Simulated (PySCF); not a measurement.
CrO2F, SMILES [O]=[Cr+](=[O])[F], charge +1, multiplicity 1. Atoms are numbered in the order given.

```xyz
4

Cr     0.0522     0.2575     0.0000
O      0.7874    -0.2642    -1.2233
O      0.7874    -0.2642     1.2233
F     -1.5389    -0.2170     0.0000
```
Charge +1, spin multiplicity 1.

The structure is a stationary point at B3LYP-D3(BJ)/def2-SVP. The multiplicity is an assumed one; other spin states were not compared. The isomer is the one that the SMILES or the coordinates give; other isomers of the formula were not compared.

The numbers are results of PySCF with PBE/def2-TZVPD, not measurements.

Mulliken values depend strongly on the basis, most of all with diffuse functions as here. ESP charges are fitted to the potential on shells at 1.4 to 2.0 van der Waals radii. Atomic charges (e):

| atom | Mulliken | meta-Löwdin | ESP fit | IAO |
|---|---|---|---|---|
| Cr1 | 1.97 | 1.44 | 1.66 | 1.53 |
| O2 | -0.29 | -0.10 | -0.22 | -0.14 |
| O3 | -0.29 | -0.10 | -0.22 | -0.14 |
| F4 | -0.38 | -0.24 | -0.23 | -0.26 |
